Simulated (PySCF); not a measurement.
An unknown gives this computed stick spectrum. The calculation used TDDFT B3LYP/def2-SVPD, vertical, gas phase, core orbitals frozen in the response in PySCF. Geometries: GFN2-xTB, one conformer each.

```csv
state,E (eV),f,"main configurations (H = HOMO, L = LUMO)"
S1,4.25,0.0001,H→L (99%)
S2,6.44,0.012,H-2→L (97%)
S3,6.66,0.0008,H-1→L (99%)
S4,6.99,0.0003,H-3→L (89%)
S5,7.08,0.017,"H→L+2 (70%), H→L+1 (20%)"
S6,7.13,0.0036,"H→L+1 (76%), H→L+2 (20%)"
S7,7.32,0.0008,"H-4→L (54%), H-5→L (22%), H-6→L (16%)"
S8,7.43,0.022,H→L+3 (84%)
```

Problem. Which candidate is it? All have the formula C3H7ClO3Si.
A. `O(C)[Si](C=O)(OC)Cl`
B. `COC(=O)OC[SiH2]Cl`
C. `CO[Si@@H](Cl)OCC=O`
D. `Cl[Si@H]1OCCOCO1`

Solution. C. Its S1 lies at 4.25 eV; the nearest of the others has S1 at 3.19 eV. S1 is HOMO→LUMO (99%). S1 has the pattern of n→π* at C=O. At the same level the other candidates give, for their lowest levels:
- `CO[Si](Cl)(C=O)OC`: 3.19 eV (f 0.002); 5.62 eV (f 0.011); 5.98 eV (f 0.019); 6.16 eV (f 0.023); 6.23 eV (f 0.002); T1 2.51 eV; HOMO -6.95, LUMO -2.04 eV
- `Cl[Si@H]1OCCOCO1`: 7.31 eV (f 0.016); 7.69 eV (f 0.033); 7.77 eV (f 0.009); 7.83 eV (f 0.019); 7.99 eV (f 0.006); T1 7.17 eV; HOMO -7.92, LUMO 0.27 eV
- `COC(=O)OC[SiH2]Cl`: 7.25 eV (f 0.003 summed over 2 states); 7.27 eV (f 0.000); 7.45 eV (f 0.017); 7.48 eV (f 0.003); 7.73 eV (f 0.005); T1 6.78 eV; HOMO -8.13, LUMO -0.12 eV

The values belong to the conformer `[CH3:1][O:2][Si@@H:3]([Cl:4])[O:5][CH2:6][CH:7]=[O:8]`: C1–O2–Si3–Cl4 57°, O2–Si3–O5–C6 48°, Si3–O5–C6–C7 -171°, O5–C6–C7–O8 -179°.
Triplets come from the Tamm–Dancoff approximation.

Without π bonds the low states are Rydberg-like; a valence basis with one diffuse set may place them up to an eV too high.

Time and hardware: 4 timed runs behind this (TDDFT B3LYP/def2-SVPD; inputs of 15 atoms) took 89 to 97 s of wall time each, on one thread of Arm Neoverse N1. The hosts were shared, so the times are rough.
